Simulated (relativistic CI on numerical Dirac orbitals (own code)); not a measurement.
## Forbidden transitions in Fr LII

Calculated at this level of theory: Dirac-Coulomb-Breit CI, separate exchange-only KLI orbitals for each configuration, a model potential for QED, unscaled Slater integrals (own radial code, finite nucleus).

CI space (outside the closed core [Ar] 3d10): 4s2 4p6, 4s2 4p5 4d, 4s2 4p5 4f, 4s 4p6 4d, 4s 4p6 4f, 4p6 4d 4f, 4s2 4p5 5s, 4s2 4p5 5p, 4s2 4p5 5d, 4s 4p6 5s, 4s2 4p5 5f, 4s 4p6 5p, 4s2 4p5 5g, 4s 4p6 5d, 4p6 4f 5s, 4s 4p6 5f, 4s2 4p5 6s, 4s2 4p5 6p, 4s 4p6 5g, 4s2 4p5 6d, 4s2 4p5 6f, 4p6 4d2, 4p5 4d3, 4p5 4d2 4f, 4p5 4d2 5s, 4p5 4d2 5p, 4p6 4f2, 4p5 4d 4f2, 4p5 4f3, 4p5 4f2 5s, 4p5 4f2 5p, 4p6 4d 5s, 4p5 4d 4f 5s, 4p5 4d 5s2, 4p5 4d 5s 5p. Double excitations out of closed p, d and f shells are left out; levels of such configurations are missing from the list, as are those of other unlisted configurations, and high levels can miss mixing partners. These lack a partner that the ground configuration has and come out too high: 4s2 4p5 5d, 4s2 4p5 5f, 4s2 4p5 5g, 4s2 4p5 6s, 4s2 4p5 6p.

| λ vac (nm) | Lower | Upper | Type | A (s⁻¹) | E lower (10³ cm⁻¹) | E upper (10³ cm⁻¹) |
| --- | --- | --- | --- | --- | --- | --- |
| 1.4245 | 4s2 4p5 4d 3P°_0 [2] | 4s2 4p5 5s 3P°_2 [34] | E2 | 5.33e+08 | 1575.1 | 8595.2 |
| 1.4346 | 4s2 4p5 4d 3F°_2 [10] | 4s2 4p5 5s 3P°_0 [51] | E2 | 4.96e+09 | 3418.9 | 10389.5 |
| 1.4359 | 4s2 4p5 4d 3P°_1 [3] | 4s2 4p5 5s 3P°_2 [34] | E2 | 1.51e+09 | 1630.9 | 8595.2 |
| 1.4404 | 4s2 4p5 4d 3F°_3 [4] | 4s2 4p5 5s 3P°_2 [34] | E2 | 1.48e+09 | 1652.9 | 8595.2 |
| 1.4437 | 4s2 4p5 4d 3D°_2 [5] | 4s2 4p5 5s 3P°_2 [34] | E2 | 1.80e+09 | 1668.6 | 8595.2 |
| 1.5128 | 4s2 4p5 4d 3F°_4 [6] | 4s2 4p5 5s 3P°_2 [34] | E2 | 4.07e+09 | 1985.0 | 8595.2 |
| 1.5170 | 4s2 4p5 4d 3P°_2 [12] | 4s2 4p5 5s 3P°_0 [51] | E2 | 6.42e+09 | 3797.5 | 10389.5 |
| 1.5190 | 4s2 4p5 4d 1D°_2 [7] | 4s2 4p5 5s 3P°_2 [34] | E2 | 5.80e+08 | 2011.9 | 8595.2 |
| 1.5319 | 4s2 4p5 4d 3D°_3 [8] | 4s2 4p5 5s 3P°_2 [34] | E2 | 1.67e+09 | 2067.4 | 8595.2 |
| 1.9586 | 4s 4p6 4d 3D_1 [22] | 4p6 4d2 3P_1 [43] | E2 | 8.97e+08 | 4691.6 | 9797.2 |
| 1.9617 | 4s 4p6 4d 3D_3 [24] | 4p6 4d2 3F_4 [48] | E2 | 1.20e+09 | 5031.3 | 10128.9 |
| 1.9646 | 4s 4p6 4d 3D_1 [22] | 4p6 4d2 3P_2 [41] | E2 | 6.12e+08 | 4691.6 | 9781.8 |
| 1.9681 | 4s 4p6 4d 3D_2 [23] | 4p6 4d2 1G_4 [42] | E2 | 7.78e+08 | 4714.6 | 9795.7 |
| 1.9810 | 4s 4p6 4d 1D_2 [25] | 4p6 4d2 1D_2 [49] | E2 | 1.56e+09 | 5116.7 | 10164.6 |
| 1.9906 | 4s 4p6 4d 3D_2 [23] | 4p6 4d2 3F_3 [40] | E2 | 6.58e+08 | 4714.6 | 9738.2 |
| 1.9914 | 4s 4p6 4f 3F°_4 [32] | 4p6 4d 4f 3H°_6 [149] | E2 | 8.93e+08 | 7125.1 | 12146.6 |
| 1.9951 | 4s 4p6 4d 1D_2 [25] | 4p6 4d2 3F_4 [48] | E2 | 7.20e+08 | 5116.7 | 10128.9 |
| 2.0989 | 4s 4p6 4d 3D_3 [24] | 4p6 4d2 1G_4 [42] | E2 | 3.22e+08 | 5031.3 | 9795.7 |
| 2.1372 | 4s 4p6 4d 1D_2 [25] | 4p6 4d2 1G_4 [42] | E2 | 4.49e+08 | 5116.7 | 9795.7 |
| 2.1424 | 4s 4p6 4d 3D_2 [23] | 4p6 4d2 3F_2 [38] | E2 | 8.32e+08 | 4714.6 | 9382.3 |

Terms are leading LS components. Brackets give the number of a level in order of energy, since labels repeat. The list gives strong lines, with weight on those to low levels, among the lowest 400 of 2891 levels, so that lines to higher ones, which can be the strongest, are missing. Levels whose partners in the same complex of configurations lie outside the list can be far off, and so can their lines. Rates are taken at the computed energies, electric ones in the length gauge.

At this charge energies of transitions that change n are usually good to better than 1 %, and those within a shell (Δn = 0) to a few per cent.

(1) From the table, what is the radiative lifetime of 4s2 4p5 5s 3P°_2?

Results:

(1) The listed rates from this level add up to about 1.16e+10 s⁻¹, 99 % of its decay; with all channels τ = 8.52e-11 s.

LS names give the leading component of a level, which can be under half, so a name can repeat, a term be missing and a line seem to break the LS rules.

Timing: the calculation behind this took 2.8 s of wall time on one thread of Intel Xeon 6975P-C (Granite Rapids). The host was shared, so the time is rough.
